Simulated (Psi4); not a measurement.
Someone meant to run Psi4 1.11 with CAM-B3LYP/cc-pVDZ on F₂Mn (SMILES [F][Mn][F]), sextet, geometry from GFN2-xTB (such geometries of metal compounds can be far from the true shape).

Input for Psi4:
```
memory 2 GB

molecule {
0 6
Mn    0.00978932    0.00026683   -0.00171777
F    -0,24180904    1.28198867   -1.09896899
F     0.21461649   -1.28272985    1.10374058
}

set basis cc-pvdz
set reference uks

energy('cam-b3lyp')
print_variables()
```

What the program printed (banner, timings and long lists left out):

```
Traceback (most recent call last):
  File "psi4", line 375, in <module>
  File "<string>", line 15, in <module>
  File "site-packages/psi4/driver/molutil.py", line 285, in geometry
  File "site-packages/qcelemental/molparse/from_string.py", line 263, in from_string
  File "site-packages/qcelemental/molparse/from_string.py", line 237, in from_string
  File "site-packages/qcelemental/molparse/from_string.py", line 218, in parse_as_psi4_ish

qcelemental.exceptions.MoleculeFormatError: Unprocessable Molecule remnants under [psi4, xyz, xyz+, psi4+]:
F    -0,24180904    1.28198867   -1.09896899

Printing out the relevant lines from the Psithon --> Python processed input file:
    from psi4.driver.wrapper_database import database, db, DB_RGT, DB_RXN
    from psi4.driver.wrapper_autofrag import auto_fragments
    psi4_io = core.IOManager.shared_object()
    core.set_memory_bytes(2000000000)

--> geometry("""
    0 6
    Mn    0.00978932    0.00026683   -0.00171777
    F    -0,24180904    1.28198867   -1.09896899
    F     0.21461649   -1.28272985    1.10374058
    """)

!------------------------------------------------------------------!
!                                                                  !
!  Unprocessable Molecule remnants under [psi4, xyz, xyz+, psi4+]: !
! F    -0,24180904    1.28198867   -1.09896899                     !
!                                                                  !
!------------------------------------------------------------------!
```

What went wrong, and how is it mended?

A coordinate of atom 2 has a decimal comma. The program stops before any SCF cycle: `qcelemental.exceptions.MoleculeFormatError: Unprocessable Molecule remnants under [psi4, xyz, xyz+, psi4+]:`. Mend: use a decimal point.
```diff
-F    -0,24180904    1.28198867   -1.09896899
+  F    -0.24180904    1.28198867   -1.09896899
```
The mended run converges to -1350.84667 Eh.
